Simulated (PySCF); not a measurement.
# A survey of ²⁹Si NMR shifts

Theoretical values (PySCF): NMR shieldings at PBE0/pcSseg-1/GIAO, PBE0-D3(BJ)/def2-SVP geometry. A single conformation, isolated molecule, averaged over atoms made equivalent by symmetry, fast rotation or ring inversion, non-relativistic Hamiltonian.

Shieldings were converted by a linear fit to measured shifts: ²⁹Si: δ = 279.39 − 0.832σ (rms 9.7 ppm, 87 shifts, 23.4 ppm with the 5 outliers that the fit left out vs TMS, solution or neat liquid). Occasional misses reach two or three times the rms, and more in compound classes unlike the fitted ones.

(1) Give the ²⁹Si shifts of `O=C[SiH2]C=O`, `C/C(F)=C\O[SiH3]`, `C=CC[SiH2][GeH2][GeH3]`.

(2) Match the shifts -35.4, -52.1, -60.9, -82.0, -96.3 ppm to `C=C(C)[SiH2][GeH2][GeH3]`, `C=[CH][GeH2][Ge@@H]([CH3])[SiH3]`, `F[C@@H]1C[C@@H]1O[SiH3]`, `[SiH3]c1ccco1`, `C#C[SiH2]C(C)(C)C`.

Answers

(1) 
```json
{"compound": "O=C[SiH2]C=O", "environment": "silicon bonded to 2 C, 2 H", "δ (ppm)": "-68.4"}
{"compound": "C/C(F)=C\\O[SiH3]", "environment": "silicon bonded to O, 3 H", "δ (ppm)": "-35.3"}
{"compound": "C=CC[SiH2][GeH2][GeH3]", "environment": "silicon bonded to C, Ge, 2 H", "δ (ppm)": "-59.4"}
```

(2) -35.4: F[C@@H]1C[C@@H]1O[SiH3] (silicon bonded to O, 3 H); -52.1: C#C[SiH2]C(C)(C)C (silicon bonded to 2 C, 2 H); -60.9: C=C(C)[SiH2][GeH2][GeH3] (silicon bonded to C, Ge, 2 H); -82.0: [SiH3]c1ccco1 (silicon bonded to C, 3 H); -96.3: C=[CH][GeH2][Ge@@H]([CH3])[SiH3] (silicon bonded to Ge, 3 H).

Relativistic effects, spin–orbit coupling among them, are left out; they matter for the fourth-row atoms present and their neighbours.

Cost: 8 timed runs behind this (PBE0/pcSseg-1 NMR shielding; inputs of 9 to 19 atoms) needed 5.9 to 59 s of wall time each (median 23 s), on one thread of Arm Neoverse V1 or Arm Neoverse V2 (where recorded). Some hosts were shared with other jobs.
